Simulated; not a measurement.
At XIII, configuration [Xe] 4f14 5d5. All-electron calculation, non-relativistic Kohn-Sham, PBE, spin-polarised, spherical densities, point nucleus; open shells are filled with parallel spins first (spin-orbit coupling, left out, can overturn this in heavy ions); relativity is left out, which matters for an element this heavy. Program: a radial shooting solver on a logarithmic mesh with Libxc functionals.

Radial electron density D(r) = 4 pi r^2 rho(r):

r (bohr)   D(r) (e/bohr)   spin D(r)
0.0007777          2.943  -0.0000352
0.001021           4.866  -0.0000581
0.00134            7.941  -0.0000949
0.001759           12.74   -0.000152
0.002309           19.99   -0.000239
0.00303            30.48   -0.000364
0.003977           44.73   -0.000533
0.005221           62.49   -0.000744
0.006853           81.91   -0.000973
0.008995           99.08    -0.00116
0.01181            108.9    -0.00113
0.0155             108.5   -0.000283
0.02034            102.4     0.00379
0.0267             103.9      0.0198
0.03505            123.1      0.0728
0.04637            149.5       0.222
0.06086            153.1       0.518
0.07989            134.6       0.893
0.1049             133.4       0.981
0.1376             148.1       0.432
0.1807             124.7     -0.0305
0.2371             91.18       0.959
0.3113             101.2        2.08
0.4086             92.34       0.751
0.5363             48.40       0.270
0.7039             27.62        4.30
0.9239             21.22        7.15
1.213              9.246        4.36
1.592              1.713        1.05
2.089             0.1175      0.0898
2.743           0.002286     0.00203

D(r) has 4 maxima, at r = 0.0133, 0.0549, 0.139, 0.343 bohr, and minima at 0.0229, 0.0923, 0.249 bohr, inside which lie 1.92, 11.40, 30.67 electrons.

Time and hardware: the run behind this took 0.26 s (wall time) on one thread (processor not recorded).
